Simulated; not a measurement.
Basis sets compared for W(C2H4)(CO)5 (C₇H₄O₅W). The state is a singlet with charge 0. Geometry r2SCAN-D4/def2-SVP. The program on 2 threads of AMD EPYC 7R13 on a shared host and a share (18 GiB) of an NVIDIA H100 80GB HBM3; times are rough, and most runs start from earlier orbitals.

```tsv
atom	x (Å)	y (Å)	z (Å)
W1	-0.076	0.215	0.488
C2	0.333	-1.347	-1.350
C3	0.174	-0.095	-1.926
H4	1.333	-1.763	-1.195
H5	-0.493	-2.064	-1.345
H6	-0.779	0.190	-2.381
H7	1.046	0.491	-2.231
C8	-0.359	1.020	2.317
O9	-0.521	1.480	3.363
C10	-2.097	-0.142	0.280
O11	-3.225	-0.342	0.162
C12	1.959	0.534	0.611
O13	3.095	0.712	0.677
C14	-0.333	2.124	-0.265
O15	-0.479	3.195	-0.660
C16	0.150	-1.603	1.450
O17	0.271	-2.602	2.006
```

In the def2 sets W takes a core potential; there is no spin–orbit coupling. Single mean-field runs in def2-TZVP are fitted with def2-universal-jkfit.

```json
{"level": "PBE-D4/def2-SVP", "functions": "220", "energy (Eh)": "-711.3653", "HOMO (eV)": "-5.66", "LUMO (eV)": "-2.50", "wall time": "6.5 s"}
{"level": "PBE0-D4/def2-SVP", "functions": "220", "energy (Eh)": "-711.2738", "HOMO (eV)": "-6.59", "LUMO (eV)": "-1.72", "wall time": "11 s"}
```

(1) Estimate the rows for PBE-D4/def2-TZVP (with forces), PBE0-D4/def2-TZVP.

## Answers

(1) 
```
                         level  functions  energy (Eh)  HOMO (eV)  LUMO (eV)  wall time
PBE-D4/def2-TZVP (with forces)        436    -712.1286      -5.75      -2.64      5.5 s
             PBE0-D4/def2-TZVP        436    -712.0385      -6.60      -1.79      3.6 s
```
